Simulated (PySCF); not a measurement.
**Peak assignment**

Bonds: In1-Sb2, In1-C15, In1-C19, In1-C23, Sb2-C3, Sb2-C4, Sb2-C5. C3 carries H6, H7, H8; C4 carries H9, H10, H11; C5 carries H12, H13, H14; C15 carries H16, H17, H18; C19 carries H20, H21, H22; C23 carries H24, H25, H26.

[PySCF 2.14: structure optimised with PBE0-D3(BJ)/def2-SVP; NMR shieldings at KT2/pcSseg-1 (def2-TZVP on In, def2-TZVP on Sb)/GIAO; rapidly exchanging positions averaged; isolated molecule; scalar relativity only through the core potential; one computed conformer]

References, each an isolated molecule treated in the same way: $^{13}$C (183.22 ppm) and $^{1}$H (31.18 ppm) against TMS.

Q: Assign these signals to the numbered atoms. $^{13}$C{$^{1}$H} NMR (computed): δ 5.5, -8.3.

A: 
5.5 → C3/C4/C5, carbon bonded to Sb, 3 H
-8.3 → C15/C19/C23, carbon bonded to In, 3 H

Q: Assign these signals to the numbered atoms. $^{1}$H NMR (300 MHz, computed): δ 0.75 (s, 9H), -0.17 (s, 9H).

A: 
| δ (ppm) | atoms | environment | reason |
| --- | --- | --- | --- |
| 0.75 | H6/H7/H8/H9/H10/H11/H12/H13/H14 | hydrogen on a carbon bonded to Sb | – |
| -0.17 | H16/H17/H18/H20/H21/H22/H24/H25/H26 | hydrogen on a carbon bonded to In | – |

In, Sb is described by an effective core potential, so it has no shielding of its own here; spin–orbit effects on the atoms bonded to it, which can be large, are absent, and the values of these neighbours are rough. Shifts are as computed, not scaled to solution data. Of 1309 compounds with measured shifts, 239 miss one by over three times the rms of a fit or turn the order of signals round; such compounds aren't used in these exercises. No couplings were computed; multiplicities are counted from neighbouring protons, with m where these are inequivalent, close in shift, in a saturated or five-membered ring or joined by F or P, and br s for small geminal =CH2 splittings.

Timing: the PySCF run behind this (26 atoms in its input) took 2 min of wall time on one thread of Arm Neoverse V2, with a peak memory of 1.4 GiB. The host was shared with other jobs.
